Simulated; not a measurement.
The numbers below are computed, except where a source is named.
Excited configurations of U I: one electron is placed in a higher orbital outside [Rn] 5f3 7s2. The ground configuration is [Rn] 5f3 6d1 7s2. Code: a radial shooting solver on a logarithmic mesh with Libxc functionals. Model: scalar-relativistic Kohn-Sham, r2SCAN, spin-polarised, spherical densities, finite nucleus; open shells are filled with parallel spins first (spin-orbit coupling, left out, can overturn this in heavy ions); meta-GGA in the generalised Kohn-Sham scheme; Fermi nuclear charge, rms radius 5.8571 fm. Excitation = E - E(ground); binding = E(ion) - E, where the ion is the core of charge +1; n* = 1/sqrt(2 binding) in atomic units, and the quantum defect is n - n*.

| outer orbital | excitation (eV) | binding (eV) | n* | quantum defect | eigenvalue (eV) | <r> (bohr) |
|---|---|---|---|---|---|---|
| 7d | 4.272 | 1.457 | 3.056 | 3.944 | -0.699 | 11.35 |
| 7f | 5.115 | 0.614 | 4.708 | 2.292 | -0.350 | 29.20 |

Estimate the row for 7p.

Answer. excitation (eV) 1.758; binding (eV) 3.971; n* 1.851; quantum defect 5.149; eigenvalue (eV) -2.262; <r> (bohr) 5.382. The Delta-SCF ionisation energy is 5.729 eV (NIST Atomic Spectra Database: 6.194 eV, measured). Self-interaction in the functional shifts the binding energies and quantum defects, so they are the method's values and not measured ones. Open shells are spherical and high-spin; term and fine-structure splittings are not resolved. Spin-orbit splitting is averaged out at the scalar-relativistic level.

Timing: 5 timed runs behind this took 0.22 to 0.3 s of wall time each (median 0.23 s), on one thread (processor not recorded).
